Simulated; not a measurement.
Results of a calculation; reference values are marked as such.
Am42+, 53 electrons, occupied as [Kr] 4d10 4f7. Level of theory: Dirac Kohn-Sham, exchange-only PBE, spin-unpolarised, spherical densities, finite nucleus; open shells fill j = l - 1/2 first; Fermi nuclear charge, rms radius 5.9048 fm (a radial shooting solver on a logarithmic mesh with Libxc functionals).

Unscreened Slater integrals over Kohn-Sham orbitals (eV). Large and small components are both included.

\begin{tabular}{lr}
integral & value \\ \hline
F0(4f7/2,4f7/2) & 82.091 \\
F2(4f7/2,4f7/2) & 43.782 \\
F4(4f7/2,4f7/2) & 28.649 \\
F6(4f7/2,4f7/2) & 20.987 \\
F0(4f7/2,4f5/2) & 82.622 \\
F2(4f7/2,4f5/2) & 43.975 \\
F4(4f7/2,4f5/2) & 28.754 \\
G2(4f7/2,4f5/2) & 43.464 \\
G4(4f7/2,4f5/2) & 28.435 \\
G6(4f7/2,4f5/2) & 20.828 \\
F0(4f7/2,4d5/2) & 78.158 \\
F2(4f7/2,4d5/2) & 38.901 \\
F4(4f7/2,4d5/2) & 25.239 \\
G1(4f7/2,4d5/2) & 39.738 \\
G3(4f7/2,4d5/2) & 27.444 \\
G5(4f7/2,4d5/2) & 20.171 \\
F0(4f7/2,4d3/2) & 79.359 \\
F2(4f7/2,4d3/2) & 39.729 \\
G3(4f7/2,4d3/2) & 28.330 \\
G5(4f7/2,4d3/2) & 20.747 \\
F0(4f5/2,4f5/2) & 83.168 \\
F2(4f5/2,4f5/2) & 44.188 \\
F4(4f5/2,4f5/2) & 28.875 \\
F0(4f5/2,4d5/2) & 78.604 \\
F2(4f5/2,4d5/2) & 38.883 \\
F4(4f5/2,4d5/2) & 25.149 \\
G1(4f5/2,4d5/2) & 39.249 \\
G3(4f5/2,4d5/2) & 27.119 \\
G5(4f5/2,4d5/2) & 19.935 \\
F0(4f5/2,4d3/2) & 79.831 \\
F2(4f5/2,4d3/2) & 39.740 \\
G1(4f5/2,4d3/2) & 41.393 \\
G3(4f5/2,4d3/2) & 28.365 \\
F0(4d5/2,4d5/2) & 76.036 \\
F2(4d5/2,4d5/2) & 38.703 \\
F4(4d5/2,4d5/2) & 26.291 \\
F0(4d5/2,4d3/2) & 77.085 \\
F2(4d5/2,4d3/2) & 39.106 \\
G2(4d5/2,4d3/2) & 38.766 \\
G4(4d5/2,4d3/2) & 26.346 \\
F0(4d3/2,4d3/2) & 78.199 \\
F2(4d3/2,4d3/2) & 39.621 \\
\end{tabular}

Timing: the calculation behind this took 0.12 s (wall time) on one thread (processor not recorded).
